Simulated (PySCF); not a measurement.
Ionisation energy of At²⁺ by level of theory

At²⁺ [Xe] 4f14 5d10 6s2 6p3 (4S) → At³⁺ [Xe] 4f14 5d10 6s2 6p2 (3P), as a difference of total energies. Computed with PySCF 2.14 in aug-cc-pwCVTZ-DK3 with one added diffuse shell each of s, d, f type (12s10p9d6f1g, 138 functions), with the spin-free X2C one-electron Hamiltonian (Gaussian nucleus). Correlated levels: valence: [Xe] 4f14 5d10 frozen; valence and next inner shell: [Kr] 4d10 4f14 frozen. The calculations carry no spin-orbit coupling.

```tsv
method	ionisation energy (eV)	difference from reference (eV)
UHF	28.230	+1.650
LDA	28.860	+2.280
PBE	28.615	+2.035
PBE0	28.735	+2.155
r2SCAN	28.873	+2.293
MP2 (valence)	28.607	+2.027
SCS-MP2 (valence)	28.496	+1.916
MP2 (valence and next inner shell)	28.909	+2.329
SCS-MP2 (valence and next inner shell)	28.710	+2.130
```

Reference: 26.58 ± 0.05 eV (semi-empirical (NIST evaluation); NIST Atomic Spectra Database, ionization energies).

Spin-orbit coupling is strong in these open shells (close to jj coupling). The scalar numbers leave it out and a first-order estimate fails, so it can dominate the gap to the real levels.
